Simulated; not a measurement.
A set of 12 reactions (ligand exchange), with CCSD(T)/CBS values in kJ/mol:

```tsv
reaction	ΔE
`COB(O)O[SiH3]` + `NBF` → `FBN[SiH3]` + `COB(O)O`	34.1
`C=CCB(F)F` + H–F → `FB(F)F` + `C=CC`	-127.7
`[F][Cd][Cl]` + `O[SiH3]` → `[F][Cd][O][SiH3]` + HCl	95.2
`C[SiH](F)[SiH2]N` + HCl → `C[SiH](F)[SiH2]Cl` + NH₃	-57.3
`COB(C)O` + H–F → `COB(C)F` + H₂O	-13.8
`N[SiH]([AlH2])[SiH3]` + `N[SiH3]` → `[SiH3]N[SiH3]` + `N[SiH2][AlH2]`	-55.6
`F[SiH2]NC[SiH3]` + `NCF` → `FCN[SiH2]F` + `NC[SiH3]`	5.5
`[SiH3][Sn]([Cl])([Cl])[Cl]` + `OCF` → `FCO[SiH3]` + `[Cl][SnH]([Cl])[Cl]`	-34.0
`O=[CH][AlH][F]` + PH₃ → `[F][AlH][PH2]` + `C=O`	-68.8
`FC[SiH2]CF` + HI → `FC[SiH2]I` + `CF`	-107.8
`C[SiH](Cl)C#C[Si](F)(F)Cl` + `[NH2][GeH2][Cl]` → `F[Si](F)(Cl)[NH][GeH2][Cl]` + `C#C[SiH](C)Cl`	-43.8
`OB[SiH](O)F` + NH₃ → `N[SiH](O)BO` + H–F	89.5
```

Calculated with an electronic-structure code (gas phase, PBE0-D4/def2-TZVP geometries, no zero-point term in ΔE). CCSD(T)/CBS adds triple-zeta CCSD(T) − MP2 to the extrapolated MP2 energy (def2 sets, frozen cores). This one scheme is used for every species. Functionals use def2-TZVPP. B3LYP here is the variant with VWN-RPA as its local correlation; programs differ in this. def2 core potentials past Kr. For Cd, Ge, I, Sn outer-core shells are correlated without core-valence functions, which leaves a few kJ/mol of doubt a bond. Scalar relativity is left out up to krypton. One conformer a species, not always the lowest.

Task: Give the mean, mean absolute and largest difference (level minus CCSD(T)/CBS, kJ/mol) for: PBE-D4, r2SCAN-D4, PBE0-D4, B3LYP-D4, ωB97M-V, B2PLYP, PBE, PBE0, B3LYP, MP2/def2-TZVPP, CCSD/def2-TZVPP, HF/CBS(def2), MP2/CBS(def2), CCSD/CBS(def2). (An estimate is asked.)

Result: The calculation gave: 
```
          level  mean  mean absolute  largest
         PBE-D4   4.7            6.7     23.5
      r2SCAN-D4   1.2            4.2      9.7
        PBE0-D4   2.6            4.5     15.5
       B3LYP-D4   1.6            3.7     -7.8
        ωB97M-V   0.3            2.9      8.2
         B2PLYP   0.0            4.4    -11.5
            PBE   4.8            6.5     22.9
           PBE0   2.5            5.0     14.7
          B3LYP   1.8            5.7    -14.0
 MP2/def2-TZVPP  -2.1            3.0     -9.0
CCSD/def2-TZVPP  -0.9            3.9     -8.0
   HF/CBS(def2)  -4.5           12.4    -29.1
  MP2/CBS(def2)  -1.7            2.8    -11.4
 CCSD/CBS(def2)  -0.5            1.7      3.4
```

The largest T1 diagnostic in the set is 0.016, for `[F][Cd][O][SiH3]` (customary mark 0.02).

CCSD(T)/CBS is a level of theory with its own doubt, and the functionals carry their triple-zeta basis error, so these figures describe this set and don't rank the functionals.

Wall-clock times of runs on species here (2 to 13 atoms): PBE-D4/def2-TZVPP single point (44 runs), 0.2 to 5.5 s each on 2 to 4 threads, plus one NVIDIA H100 GPU for 3 of the runs; r2SCAN-D4/def2-TZVPP single point (44 runs), 0.45 to 7 s each on 2 to 4 threads, plus one NVIDIA H100 GPU for 3 of the runs; wB97M-V/def2-TZVPP single point (44 runs), 0.55 to 15 s each on 2 to 4 threads, plus one NVIDIA H100 GPU for 3 of the runs; PBE0-D4/def2-TZVP vibrational analysis (36 runs), 0.8 s to 3.1 min each on 2 to 4 threads, plus one NVIDIA H100 GPU for one of the runs. They ran on various AMD EPYC, Arm Neoverse and Intel Xeon processors (where recorded). Some hosts and some GPUs were shared, so the times are rough. The program was a development build.
